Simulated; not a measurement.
Reactions of `C[O][Al]([OH])[CH2]Cl`.

Isolated molecules relaxed with PBE0-D4/def2-TZVP; ΔE leaves out vibrations. CBS: MP2 limit from def2 TZ/QZ plus the TZ coupled-cluster correction, frozen cores. This one scheme is used for every species, atoms too. DFT in def2-TZVPP. B3LYP here is the variant with VWN-RPA as its local correlation; programs differ in this. Open shells (•) are unrestricted, without spin–orbit coupling. Spin–orbit coupling would lower the free atoms: a little for Al, C, Cl, O. Elements past krypton have def2 core potentials. Bonds to Sn are less sure, by a few kJ/mol each and by 10 to 20 or more in all where they break to atoms, as the def2 sets lack core-valence functions. Each species was taken in one conformer, which may not be the lowest. Close contacts that the SMILES don't draw, and that count in the energies: Cl···Al 2.55 Å in `C[O][AlH][CH2]Cl`; Cl···Al 2.59 Å in `[OH][Al]([F])[CH2]Cl`; Cl···Al 2.60 Å in `[CH3][Al]([OH])[CH2]Cl`.

```
                                                                                 reaction  ωB97M-V (kJ/mol)  ωB97X-V (kJ/mol)  r2SCAN-D4 (kJ/mol)  B3LYP-D4 (kJ/mol)
`C[O][Al]([OH])[CH2]Cl` + `[CH3][AlH][CH2]F` → `C[O][Al]([OH])[F]` + `[CH3][AlH][CH2]CCl`              -252              -251                -257               -251
                                  `C[O][Al]([OH])[CH2]Cl` + H₂ → `C[O][AlH][CH2]Cl` + H₂O               114               113                 118                118
                                 `C[O][Al]([OH])[CH2]Cl` → Al• + 2 C• + Cl• + 6 H• + 2 O•              4524              4514                4527               4491
                           `C[O][Al]([OH])[CH2]Cl` + H–F → `[OH][Al]([F])[CH2]Cl` + CH₃OH               -55               -55                 -58                -51
    `C[O][Al]([OH])[CH2]Cl` + `Cl[SiH2][SnH3]` → `C[O][Al]([OH])[Cl]` + `ClC[SiH2][SnH3]`               -64               -65                 -65                -63
                       `C[O][Al]([OH])[CH2]Cl` → `[CH2]` (triplet) + `C[O][Al]([OH])[Cl]`               251               258                 223                243
                               `C[O][Al]([OH])[CH2]Cl` + H₂ → `C[O][Al]([CH3])[OH]` + HCl               -94               -93                 -92                -92
                             `C[O][Al]([OH])[CH2]Cl` + H₂S → `C[O][Al]([OH])[SH]` + `CCl`              -106              -109                -112               -108
                                           `C[O][Al]([OH])[CH2]Cl` → `C[O][Al]([Cl])[O]C`              -128              -133                -132               -132
                         `C[O][Al]([OH])[CH2]Cl` + CH₄ → `[CH3][Al]([OH])[CH2]Cl` + CH₃OH               133               135                 135                141
```

Problem. Give the CCSD(T)/CBS values in the same order. (Best estimate.)

Solution. Computed: -265, 114, 4523, -52, -68, 245, -94, -111, -128, 135 kJ/mol.

Largest T1 diagnostic: 0.018, for Al•.

Wall-clock times of runs on species here (2 to 13 atoms): PBE0-D4/def2-TZVPP single point (22 runs), 0.05 to 4.2 s each on 2 to 4 threads, plus one NVIDIA H100 GPU for 2 of the runs; B3LYP-D4/def2-TZVPP single point (22 runs), 0.1 to 7 s each on 2 to 4 threads, plus one NVIDIA H100 GPU for 2 of the runs; B97M-V/def2-TZVPP single point (17 runs), 0.15 to 16 s each on 2 to 4 threads; wB97M-V/def2-TZVPP single point (22 runs), 0.15 to 16 s each on 2 to 4 threads, plus one NVIDIA H100 GPU for 2 of the runs; CCSD(T)/def2-TZVPP single point (22 runs), 0.1 s to 4 min each on 2 to 4 threads, plus one NVIDIA H100 GPU for 3 of the runs; PBE0-D4/def2-TZVP vibrational analysis (17 runs), 0.15 s to 4.1 min each on 2 to 4 threads. They ran on various AMD EPYC, Arm Neoverse and Intel Xeon processors (where recorded). Some hosts and some GPUs were shared, and the program was a development build.
